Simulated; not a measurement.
Born–Oppenheimer molecular dynamics of Cl4H2Si (7 atoms, charge 0, multiplicity 1). It starts at the highest image of a converged band, a first-order saddle point between two minima.

These are results of RKS PBE-D4/def2-SVP, not measurements.

```json
{
 "ensemble": "NVE (velocity Verlet)",
 "time step": "0.5 fs",
 "steps asked": "200",
 "starting velocities drawn for": "300 K",
 "seed": "3548"
}
```

Frames 0.5 fs apart, positions in Å, forces in eV/Å.

Velocities at 75.0 fs (Å/ps):

```
Si -6.76 1.57 -7.96
H 23.33 16.80 62.66
Cl -1.79 -1.29 15.28
Cl -3.99 0.01 -6.61
Cl -2.05 -3.17 -10.74
Cl 11.13 2.28 5.42
H 48.52 15.44 41.54
```

```xyz
7
Properties=species:S:1:pos:R:3:forces:R:3 time_fs=75.0 energy_less_start_eV=-1.519 T=2650
Si -0.528 -0.022 -0.441 -2.44 0.58 2.05
H 2.174 1.077 4.772 0.11 0.06 0.24
Cl 1.314 -0.017 0.262 1.88 -0.09 0.53
Cl -0.766 1.906 -1.208 -0.22 -0.88 -0.43
Cl -0.862 -1.883 -1.221 -0.13 0.26 -0.76
Cl -1.867 -0.055 1.306 0.91 0.13 -1.38
H 2.502 1.256 5.453 -0.12 -0.06 -0.24
7
Properties=species:S:1:pos:R:3:forces:R:3 time_fs=75.5 energy_less_start_eV=-1.530 T=2666
Si -0.532 -0.021 -0.445 -2.27 0.53 2.12
H 2.186 1.085 4.804 0.05 0.03 0.11
Cl 1.313 -0.018 0.269 1.73 -0.09 0.46
Cl -0.768 1.905 -1.212 -0.22 -0.88 -0.43
Cl -0.863 -1.885 -1.226 -0.12 0.31 -0.74
Cl -1.861 -0.054 1.309 0.88 0.12 -1.40
H 2.527 1.264 5.474 -0.06 -0.03 -0.11
7
Properties=species:S:1:pos:R:3:forces:R:3 time_fs=76.0 energy_less_start_eV=-1.539 T=2681
Si -0.535 -0.020 -0.449 -2.10 0.48 2.19
H 2.198 1.094 4.836 -0.02 -0.01 -0.03
Cl 1.312 -0.018 0.277 1.58 -0.09 0.38
Cl -0.770 1.905 -1.215 -0.22 -0.87 -0.44
Cl -0.864 -1.886 -1.232 -0.11 0.36 -0.71
Cl -1.856 -0.052 1.311 0.86 0.12 -1.42
H 2.551 1.271 5.494 0.02 0.01 0.03
7
Properties=species:S:1:pos:R:3:forces:R:3 time_fs=76.5 energy_less_start_eV=-1.547 T=2694
Si -0.539 -0.019 -0.452 -1.92 0.42 2.26
H 2.210 1.103 4.868 -0.09 -0.04 -0.16
Cl 1.312 -0.019 0.285 1.42 -0.08 0.30
Cl -0.772 1.905 -1.218 -0.22 -0.86 -0.44
Cl -0.865 -1.887 -1.237 -0.11 0.41 -0.69
Cl -1.850 -0.051 1.314 0.83 0.12 -1.43
H 2.575 1.279 5.514 0.09 0.04 0.16
7
Properties=species:S:1:pos:R:3:forces:R:3 time_fs=77.0 energy_less_start_eV=-1.555 T=2706
Si -0.543 -0.018 -0.456 -1.75 0.37 2.32
H 2.222 1.111 4.899 -0.15 -0.07 -0.25
Cl 1.311 -0.020 0.292 1.27 -0.08 0.23
Cl -0.774 1.905 -1.222 -0.21 -0.86 -0.44
Cl -0.866 -1.889 -1.243 -0.10 0.46 -0.66
Cl -1.844 -0.050 1.316 0.80 0.11 -1.44
H 2.599 1.287 5.535 0.15 0.07 0.24
7
Properties=species:S:1:pos:R:3:forces:R:3 time_fs=77.5 energy_less_start_eV=-1.562 T=2716
Si -0.547 -0.017 -0.459 -1.57 0.31 2.38
H 2.233 1.119 4.930 -0.18 -0.08 -0.29
Cl 1.311 -0.020 0.300 1.12 -0.08 0.15
Cl -0.776 1.905 -1.225 -0.21 -0.85 -0.45
Cl -0.867 -1.891 -1.248 -0.10 0.51 -0.63
Cl -1.838 -0.049 1.318 0.76 0.11 -1.45
H 2.623 1.294 5.556 0.18 0.08 0.28
7
Properties=species:S:1:pos:R:3:forces:R:3 time_fs=78.0 energy_less_start_eV=-1.568 T=2726
Si -0.552 -0.016 -0.462 -1.39 0.25 2.44
H 2.244 1.127 4.960 -0.17 -0.07 -0.26
Cl 1.310 -0.021 0.308 0.97 -0.08 0.07
Cl -0.778 1.905 -1.229 -0.21 -0.84 -0.45
Cl -0.868 -1.892 -1.254 -0.09 0.56 -0.61
Cl -1.833 -0.048 1.320 0.73 0.10 -1.45
H 2.648 1.302 5.578 0.17 0.07 0.26
7
Properties=species:S:1:pos:R:3:forces:R:3 time_fs=78.5 energy_less_start_eV=-1.574 T=2736
Si -0.556 -0.015 -0.464 -1.22 0.19 2.50
H 2.254 1.135 4.990 -0.13 -0.05 -0.19
Cl 1.310 -0.022 0.316 0.83 -0.07 -0.01
Cl -0.780 1.904 -1.232 -0.21 -0.83 -0.45
Cl -0.869 -1.893 -1.260 -0.09 0.62 -0.58
Cl -1.827 -0.047 1.323 0.69 0.10 -1.45
H 2.674 1.311 5.601 0.13 0.05 0.18
7
Properties=species:S:1:pos:R:3:forces:R:3 time_fs=79.0 energy_less_start_eV=-1.579 T=2744
Si -0.561 -0.014 -0.467 -1.05 0.13 2.55
H 2.264 1.143 5.019 -0.05 -0.02 -0.07
Cl 1.310 -0.022 0.324 0.69 -0.07 -0.08
Cl -0.783 1.904 -1.236 -0.21 -0.82 -0.45
Cl -0.871 -1.895 -1.265 -0.08 0.67 -0.55
Cl -1.821 -0.045 1.325 0.65 0.09 -1.45
H 2.700 1.319 5.624 0.05 0.02 0.07
7
Properties=species:S:1:pos:R:3:forces:R:3 time_fs=79.5 energy_less_start_eV=-1.583 T=2749
Si -0.565 -0.013 -0.469 -0.88 0.07 2.59
H 2.275 1.151 5.048 0.04 0.02 0.05
Cl 1.310 -0.023 0.331 0.56 -0.07 -0.16
Cl -0.785 1.903 -1.239 -0.21 -0.81 -0.46
Cl -0.872 -1.896 -1.271 -0.08 0.72 -0.52
Cl -1.815 -0.044 1.326 0.61 0.09 -1.45
H 2.725 1.327 5.647 -0.04 -0.02 -0.06
7
Properties=species:S:1:pos:R:3:forces:R:3 time_fs=80.0 energy_less_start_eV=-1.585 T=2751
Si -0.570 -0.012 -0.471 -0.71 0.01 2.63
H 2.285 1.158 5.077 0.14 0.05 0.17
Cl 1.310 -0.024 0.339 0.43 -0.06 -0.23
Cl -0.787 1.903 -1.243 -0.21 -0.80 -0.46
Cl -0.873 -1.897 -1.277 -0.07 0.77 -0.49
Cl -1.808 -0.043 1.328 0.57 0.09 -1.45
H 2.751 1.336 5.670 -0.14 -0.05 -0.18
7
Properties=species:S:1:pos:R:3:forces:R:3 time_fs=80.5 energy_less_start_eV=-1.585 T=2752
Si -0.575 -0.011 -0.473 -0.55 -0.05 2.67
H 2.295 1.166 5.106 0.22 0.08 0.27
Cl 1.310 -0.024 0.347 0.31 -0.06 -0.31
Cl -0.789 1.902 -1.246 -0.21 -0.79 -0.46
Cl -0.874 -1.899 -1.283 -0.07 0.82 -0.46
Cl -1.802 -0.042 1.330 0.53 0.08 -1.44
H 2.777 1.344 5.692 -0.22 -0.08 -0.27
```

Of the whole run (100 fs, mean temperature of the second half 2585 K): The conserved energy stayed within 0.035 meV per atom of its start (net change 0.0053 meV per atom), so the integration is sound. The system heated up, since it started high on the potential surface and ran downhill. A run of 0.1 ps of so small a system gives no equilibrium averages. The orbitals stay closed-shell, which can raise the energy where a bond breaks towards radicals; this wasn't checked here.

Time of the run: 4.3 min on 2 threads of Intel(R) Xeon(R) Platinum 8488C (Sapphire Rapids), with other jobs on the host, peak memory 0.17 GiB.
